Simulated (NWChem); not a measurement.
Al$_{2}$H$_{2}$O$_{2}$F$_{4}$; SMILES of its parts [OH][Al]([F])[F].[OH][Al]([F])[F]

```xyz
10

Al     0.0000     1.4024     0.0000
Al     0.0000    -1.4024     0.0000
O     -0.0010     0.0000     1.2089
H     -0.3770     0.0000     2.1043
F      1.4323     2.2596    -0.0758
F     -1.4323     2.2596     0.0758
O      0.0010     0.0000    -1.2089
H      0.3770     0.0000    -2.1043
F      1.4323    -2.2596    -0.0758
F     -1.4323    -2.2596     0.0758
```
Atoms are numbered in this order, from 1.

Computed with NWChem. Structure relaxed at the PBE-D3(BJ)/def2-SVP level. Atomic charges in e: unrestrained fits to the electrostatic potential beside Mulliken populations; buried atoms are poorly determined by the fit.

Problem. Estimate the computed values for B3LYP/def2-SVP. Quantities: ESP Al1; Mulliken Al1; ESP Al2; Mulliken Al2; ESP O3; Mulliken O3; ESP F5; Mulliken F5; ESP F6; Mulliken F6; relative RMS misfit of the potential (%).

Solution. ESP Al1: 1.27
Mulliken Al1: 1.05
ESP Al2: 1.27
Mulliken Al2: 1.05
ESP O3: -0.79
Mulliken O3: -0.51
ESP F5: -0.48
Mulliken F5: -0.39
ESP F6: -0.48
Mulliken F6: -0.39
relative RMS misfit of the potential (%): 9
